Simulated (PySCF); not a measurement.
Molecule: `[Se]=C`, CH2Se.

Cartesian coordinates in Å; atom numbers follow the order of the lines, from 1:
```xyz
4

C    -0.126    0.007    0.091
Se    1.464   -0.042   -0.618
H    -0.471    0.859    0.692
H    -0.846   -0.814   -0.034
```

Geometry PBE0-D3(BJ)/def2-SVP throughout; GIAO in PySCF, gas phase, one conformer, non-relativistic; equivalent atoms averaged; functional PBE0.

Q: How do the absolute shieldings σ depend on the basis set? (ppm; last column core-seconds on shared hosts with different chips, so compare them loosely)

A: 
| basis set | functions | C1 | Se2 | H3/H4 | core-s |
| --- | --- | --- | --- | --- | --- |
| STO-3G | 25 | 23.7 | 500.3 | 20.26 | 1 |
| pcSseg-0 | 38 | -115.1 | -1918.8 | 19.46 | 2.1 |
| 6-31G | 40 | -75.5 | -967.5 | 18.99 | 2.1 |
| 6-31G* | 50 | -70.3 | -902.7 | 19.49 | 2.4 |
| cc-pVDZ | 51 | -77.3 | -1105.8 | 18.56 | 2.6 |
| def2-SVP | 56 | -79.8 | -1361.5 | 18.86 | 2.4 |
| pcSseg-1 | 68 | -106.1 | -1597.8 | 18.64 | 2.6 |
| aug-cc-pVDZ | 77 | -80.2 | -1073.6 | 18.36 | 4.5 |
| def2-TZVP | 91 | -100.4 | -1293.6 | 18.69 | 3.8 |
| cc-pVTZ | 101 | -98.3 | -1183.1 | 18.55 | 5.6 |
| pcSseg-2 | 127 | -112.4 | -1458.7 | 18.47 | 3.5 |
| pcSseg-3 | 229 | -113.1 | -1437.7 | 18.37 | 14 |

Q: Which nucleus moves most, in ppm?

A: Se2 (selenium bonded to C): from -1918.8 ppm with pcSseg-0 to 500.3 ppm with STO-3G. The smallest spread is 1.90 ppm, at H3/H4. Proton shifts span only some 12 ppm, so a few tenths of a ppm matter as much there as several ppm in carbon.

Q: Taking the largest basis, pcSseg-3 (229 functions), as the yardstick, rank the others by their worst heavy-atom deviation.

A: pcSseg-2 21.0 ppm (127 functions), def2-SVP 76.2 ppm (56 functions), def2-TZVP 144.1 ppm (91 functions), pcSseg-1 160.1 ppm (68 functions), cc-pVTZ 254.6 ppm (101 functions), cc-pVDZ 331.9 ppm (51 functions), aug-cc-pVDZ 364.1 ppm (77 functions), 6-31G 470.2 ppm (40 functions), pcSseg-0 481.1 ppm (38 functions), 6-31G* 535.0 ppm (50 functions), STO-3G 1938.0 ppm (25 functions).

Relativistic effects, spin–orbit coupling among them, are left out; they matter for Se and for the light atoms bonded to it.

A small basis that lands close on one nucleus may do so by chance; judge by the trend and by all nuclei.

Hardware for the timed runs behind this: one thread of Arm Neoverse V1 or Arm Neoverse V2 (where recorded). Some machines were shared with other jobs.
